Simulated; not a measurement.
All-electron atom: Zr VIII in [Ar] 3d10 4s2 4p3. All-electron calculation, Dirac Kohn-Sham, PBE, spin-unpolarised, spherical densities, point nucleus; open shells fill j = l - 1/2 first. Program: a radial shooting solver on a logarithmic mesh with Libxc functionals.

Unscreened Slater integrals over Kohn-Sham orbitals (hartree). Large and small components are both included.

integral,value
"F0(4p3/2,4p3/2)",0.73277
"F2(4p3/2,4p3/2)",0.39048
"F0(4p3/2,4p1/2)",0.73886
"G2(4p3/2,4p1/2)",0.39310
"F0(4p3/2,4s1/2)",0.76134
"G1(4p3/2,4s1/2)",0.51981
"F0(4p3/2,3d5/2)",0.93922
"F2(4p3/2,3d5/2)",0.23063
"G1(4p3/2,3d5/2)",0.076815
"G3(4p3/2,3d5/2)",0.074195
"F0(4p1/2,4p1/2)",0.74517
"F0(4p1/2,4s1/2)",0.76842
"G1(4p1/2,4s1/2)",0.52768
"F0(4p1/2,3d5/2)",0.95309
"G3(4p1/2,3d5/2)",0.076624
"F0(4s1/2,4s1/2)",0.79453
"F0(4s1/2,3d5/2)",1.0040
"G2(4s1/2,3d5/2)",0.089170
"F0(3d5/2,3d5/2)",2.0233
"F2(3d5/2,3d5/2)",0.99238
"F4(3d5/2,3d5/2)",0.62952

The calculation behind this took 0.15 s of wall time on one thread (processor not recorded).
